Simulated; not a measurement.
Bh I, configuration [Rn] 5f14 6d5 7s2 (the NIST ground configuration). Method: scalar-relativistic Kohn-Sham, SCAN, spin-polarised, spherical densities, finite nucleus; open shells are filled with parallel spins first (spin-orbit coupling, left out, can overturn this in heavy ions); meta-GGA in the generalised Kohn-Sham scheme; Fermi nuclear charge, rms radius 5.97 fm (estimated from 0.836 A^(1/3) + 0.57 fm); computed with a radial shooting solver on a logarithmic mesh with Libxc functionals.

Local quantities along the radius. ELF = 1/(1 + alpha^2) is the electron localisation function; alpha = (tau - tau_W)/tau_unif compares the Pauli kinetic energy density with that of the uniform gas (summed over spins); -r V(r) is the screened charge that the Kohn-Sham potential of spin up presents (atomic units); 4 pi r^2 rho is in e/bohr. tau is taken from the large components.

r (bohr),ELF,alpha,-r V(r),4 pi r^2 rho
0.0009044,1.000,0.01730,106.3,46.26
0.00107,1.000,0.01959,106.2,55.24
0.001266,1.000,0.02247,106.0,65.46
0.001485,0.999,0.02595,105.8,76.35
0.001757,0.999,0.03069,105.6,88.87
0.002062,0.999,0.03665,105.3,101.6
0.002439,0.998,0.04511,105.0,115.4
0.002885,0.997,0.05694,104.7,129.1
0.003386,0.995,0.07299,104.2,141.3
0.004005,0.991,0.09773,103.8,152.3
0.0047,0.983,0.1333,103.2,159.9
0.00556,0.965,0.1914,102.6,164.2
0.006577,0.925,0.2847,101.9,164.1
0.007718,0.846,0.4261,101.1,160.0
0.00913,0.701,0.6537,100.1,152.6
0.01071,0.526,0.9499,98.80,145.2
0.01267,0.384,1.268,97.76,140.2
0.01499,0.334,1.411,96.16,141.9
0.01759,0.379,1.280,94.50,152.3
0.02081,0.506,0.9884,92.64,171.9
0.02442,0.645,0.7423,90.94,194.6
0.02889,0.736,0.5992,88.57,214.3
0.03418,0.748,0.5810,86.02,220.9
0.04011,0.674,0.6962,83.28,211.4
0.04744,0.504,0.9917,79.91,191.2
0.05568,0.367,1.314,76.86,176.2
0.06586,0.374,1.294,73.07,178.6
0.07791,0.529,0.9444,69.03,199.1
0.09143,0.670,0.7018,65.36,217.1
0.1082,0.686,0.6761,60.91,211.6
0.1279,0.535,0.9331,55.80,180.0
0.1501,0.353,1.354,51.55,151.0
0.1776,0.381,1.274,46.55,147.7
0.2084,0.585,0.8429,42.25,163.2
0.2465,0.706,0.6450,37.42,164.5
0.2916,0.645,0.7424,32.61,132.3
0.3422,0.414,1.189,28.84,90.88
0.4049,0.292,1.558,24.22,66.78
0.4751,0.461,1.082,20.34,64.63
0.562,0.641,0.7484,17.10,65.44
0.6648,0.620,0.7830,13.55,56.56
0.7802,0.517,0.9663,10.65,42.89
0.9229,0.455,1.093,8.340,30.60
1.083,0.473,1.055,6.457,22.28
1.281,0.512,0.9768,4.955,15.67
1.516,0.502,0.9951,3.775,10.48
1.779,0.461,1.081,2.913,6.918
2.104,0.427,1.158,2.220,4.496
2.469,0.442,1.123,1.724,3.036
2.921,0.466,1.071,1.339,1.957
3.455,0.451,1.102,1.501,1.148
4.054,0.350,1.363,0.6323,0.5967
4.796,0.194,2.036,0.4414,0.2469
5.628,0.074,3.537,0.3795,0.08641
6.658,0.017,7.647,0.2676,0.02239
7.876,0.002,20.43,0.1562,0.004362
9.242,0.000,64.58,0.07772,0.0006833

On this mesh the ELF has minima near r = 0.015, 0.056, 0.15, 0.40, 0.92 bohr, which separate the shells, and maxima near 0.034 (0.75), 0.11 (0.69), 0.25 (0.71), 0.56 (0.64), 1.3 (0.51), 2.9 (0.47).

Timing: the run behind this took 1 s of wall time on one thread (processor not recorded).
